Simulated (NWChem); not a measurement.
```tsv
	SMILES	formula	geometry optimised at
A	[Cl][GeH2][CH]=O	CH3ClGeO	PBE0/def2-SVP
B	CNB(N)O	CH7BN2O	PBE-D3(BJ)/def2-SVP
C	[OH][Sc]([OH])[Br]	ScH2O2Br	PBE0/def2-SVP
D	[F][Ge][SiH3]	GeSiH3F, singlet	PBE0/def2-SVP
```

Task: Rank by dipole moment, lowest first, as NWChem gives it at PBE/STO-3G. Flexible species stand in one conformer each, which need not be the lowest.

Result: D (0.62 D), B (1.14 D), A (1.54 D), C (3.04 D)
